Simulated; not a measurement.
Sg64+, configuration [Kr] 4d5 5s1 (not the ground configuration). Calculated with a radial shooting solver on a logarithmic mesh with Libxc functionals: scalar-relativistic Kohn-Sham, r2SCAN, spin-polarised, spherical densities, finite nucleus; open shells are filled with parallel spins first (spin-orbit coupling, left out, can overturn this in heavy ions); meta-GGA in the generalised Kohn-Sham scheme; Fermi nuclear charge, rms radius 5.97 fm (estimated from 0.836 A^(1/3) + 0.57 fm).

Radial electron density D(r) = 4 pi r^2 rho(r):

```
   r/bohr * D(r) (the largest magnitude, 213, reaches the edge; | marks zero)
 0.001463 |                  *
 0.001875 |                      *
 0.002403 |                           *
 0.003104 |                                 *
 0.003977 |                                     *
 0.005097 |                                        *
 0.006531 |                                         *
 0.008437 |                                       *
  0.01081 |                                    *
  0.01385 |                                   *
  0.01775 |                                      *
  0.02293 |                                              *
  0.02939 |                                                      *
  0.03766 |                                                      *
  0.04826 |                                              *
  0.06234 |                                          *
  0.07989 |                                               *
   0.1024 |                                                  *
   0.1322 |                                    *
   0.1695 |                     *
   0.2172 |                    *
   0.2783 |                *
   0.3595 |      *
   0.4606 | *
   0.5903 *
   0.7564 *
   0.9771 *
```

D(r) has 4 maxima, at r = 0.00618, 0.0337, 0.0953, 0.222 bohr, and minima at 0.0135, 0.0614, 0.194 bohr, inside which lie 1.79, 10.66, 29.59 electrons.

The run behind this needed 0.17 s (wall time) on one thread (processor not recorded).
